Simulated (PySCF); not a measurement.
**TDDFT excited states: C6H4F2O2**

Compound: C6H4F2O2.
Numbering: `[O:1]=[C:2]1[CH:3]=[C:4]([CH:5]([F:6])[F:7])[C:8](=[O:9])[CH2:10]1` (hydrogens: H11 on C3; H12 on C5; H13, H14 on C10)

Geometry (GFN2-xTB, Å), atoms numbered from 1 in this order:
```
atom  x, y, z in Å
O1    -2.419    1.126    1.364
C2    -1.550    0.584    0.741
C3    -0.090    0.848    0.850
C4     0.594    0.084   -0.008
C5     2.081    0.028   -0.202
F6     2.662   -0.659    0.813
F7     2.623    1.269   -0.179
C8    -0.321   -0.780   -0.810
O9     0.011   -1.529   -1.687
C10   -1.719   -0.501   -0.307
H11    0.313    1.570    1.539
H12    2.358   -0.460   -1.149
H13   -2.382   -0.182   -1.114
H14   -2.162   -1.398    0.129
```

Computed with TDDFT PBE0/def2-SVPD, vertical, gas phase, core orbitals frozen in the response (PySCF 2.14.0, density-fitted response routines).

```json
{"state": "S1", "E (eV)": "2.89", "E (kJ/mol)": "279", "λ (nm)": "428.5", "f": "0.0000", "|μ| (D)": "0.05", "main configurations (H = HOMO, L = LUMO)": "H→L (98%)"}
{"state": "S2", "E (eV)": "3.72", "E (kJ/mol)": "359", "λ (nm)": "333.4", "f": "0.0001", "|μ| (D)": "0.06", "main configurations (H = HOMO, L = LUMO)": "H-1→L (92%)"}
{"state": "S3", "E (eV)": "5.22", "E (kJ/mol)": "503", "λ (nm)": "237.7", "f": "0.0000", "|μ| (D)": "0.04", "main configurations (H = HOMO, L = LUMO)": "H→L+1 (90%)"}
{"state": "S4", "E (eV)": "5.72", "E (kJ/mol)": "552", "λ (nm)": "216.8", "f": "0.312", "|μ| (D)": "3.79", "main configurations (H = HOMO, L = LUMO)": "H-2→L (91%)"}
{"state": "S5", "E (eV)": "5.90", "E (kJ/mol)": "569", "λ (nm)": "210.2", "f": "0.013", "|μ| (D)": "0.75", "main configurations (H = HOMO, L = LUMO)": "H-3→L (56%), H-1→L+1 (32%)"}
{"state": "S6", "E (eV)": "6.07", "E (kJ/mol)": "586", "λ (nm)": "204.3", "f": "0.0025", "|μ| (D)": "0.33", "main configurations (H = HOMO, L = LUMO)": "H-1→L+1 (53%), H-3→L (39%)"}
```

Triplets, Tamm–Dancoff:

| state | E (eV) | λ (nm) | main configurations (H = HOMO, L = LUMO) |
| --- | --- | --- | --- |
| T1 | 2.47 | 501.4 | H→L (95%) |
| T2 | 3.23 | 383.4 | H-1→L (86%), H→L+1 (11%) |

The lowest singlet lies at 2.89 eV (428 nm, visible) and is dark (f under 0.0005); its leading configuration is HOMO→LUMO (98%). The strongest level in the table is S4 at 5.72 eV (217 nm, f = 0.312). Löwdin shares by element: HOMO oxygen 62%, carbon 20% or more (atoms not listed hold the other 19%); LUMO carbon 41% or more, oxygen 28% (atoms not listed hold the other 31%). Of the 6 states listed, 2 reach f = 0.01 and 3 stay under 0.0005. Orbital energies (eV): HOMO-3 -10.69, HOMO-2 -9.49, HOMO-1 -8.89, HOMO -7.98, LUMO -3.39, LUMO+1 -1.10, LUMO+2 0.39. The listed states span 3.17 eV, and the widest gap between neighbours is 1.50 eV (S2 to S3). S1 lies in the visible range (380 to 750 nm), at 428 nm, dark in the vertical dipole picture (f under 0.0005); light of that wavelength is violet, and its complementary colour is yellow-green; a Tamm–Dancoff triplet lies at 501 nm, without intensity as long as spin–orbit coupling is left out. Only the lowest 6 singlets were computed, as vertical energies without vibronic structure.

On one thread, Arm Neoverse V2 (aarch64), shared host with 192 logical CPUs at a one-minute load of 81, this took 53 s of wall time (with the writing of density and orbital grids) and 0.95 GiB of memory at its peak.

One conformer stands for the species.
